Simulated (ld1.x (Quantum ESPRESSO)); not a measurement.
Configuration tests for thorium (TM)

Th, norm-conserving Troullier–Martins (Kleinman–Bylander form), made with ld1.x (Quantum ESPRESSO) 7.5 (LDA (PZ), scalar-relativistic). Core [Xe] 4f14 5d10, reference 5f0 6s2 6p6 6d2 7s0.5 7p0 (charge +1.5). Waves: 6s (bound): rc 2.50 bohr; 6p (bound): rc 2.95 bohr; 5f (bound, empty): rc 1.50 bohr; 6d (bound): rc 3.50 bohr. Local part: the d channel. Core correction: Bessel-smoothed model core, default radius (core density twice the valence density).

Occupied shells without a wave of their own: 7s. They enter only through the test configuration that unscreens the potential, and ld1.x also counts them in the model core charge.

Energies are relative to the spin-unpolarised reference configuration 5f0 6s2 6p6 6d2 7s0.5 7p0; without spin polarisation the order of configurations can differ from experiment. Spin-polarised rows fill each open shell by Hund’s rule, majority spin first.

ld1.x takes every shell without a wave as core, so the model core holds the 7s electrons as well and exchange and correlation see them twice. This cancels in the reference configuration, but the file is broken for other ones, and its errors say nothing about a proper core correction.

```csv
valence configuration,charge,ΔE all-electron (eV),error AE − PS (meV)
5f0 6s2 6p6 6d2 7s2 7p0,0,-12.636,+1805
5f0 6s2 6p6 6d2 7s1 7p0,+1,-5.542,+798
5f0 6s2 6p6 6d2 7s0 7p0,+2,6.939,-1072
5f0 6s2 6p6 6d3 7s1 7p0,0,-11.175,+540
5f0 6s2 6p6 6d1 7s0 7p0,+3,25.967,-1460
5f0 6s2 6p6 6d2 7s1 7p1,0,-9.309,+728
5f0 6s2 6p6 6d2 7s1.5 7p0,+0.5,-9.733,+1384
5f0 6s2 6p6 6d2 7s0.5 7p0 (spin-polarised),+1.5,-0.684,-47
5f0 6s2 6p6 6d2 7s2 7p0 (spin-polarised),0,-12.990,+1780
```

Levels in the configuration 5f0 6s2 6p6 6d2 7s2 7p0 (spin-polarised):

| level | all-electron (eV) | pseudo (eV) |
| --- | --- | --- |
| 6s up | -46.253 | -45.013 |
| 6p up | -23.674 | -22.686 |
| 6d up | -3.498 | -2.879 |
| 7s up | -4.805 | -5.496 |
| 6s down | -45.917 | -44.667 |
| 6p down | -23.118 | -22.151 |
| 7s down | -4.236 | -4.928 |

These tests converged, but a pseudo level misses the all-electron one widely, so the file describes the atom poorly there or has found another state: 5f0 6s2 6p6 6d2 7s0 7p0: empty 7s by 2.5 eV (a node warning on the way); 5f0 6s2 6p6 6d1 7s0 7p0: empty 7s by 3.3 eV; 5f0 6s2 6p6 6d2 7s1 7p1: 7s by 1.1 eV.

The potential misses its own reference levels by up to 1.8 eV, so it is not fit for use.

Run time: the run behind this took 2.6 s of wall time on one thread (processor not recorded).
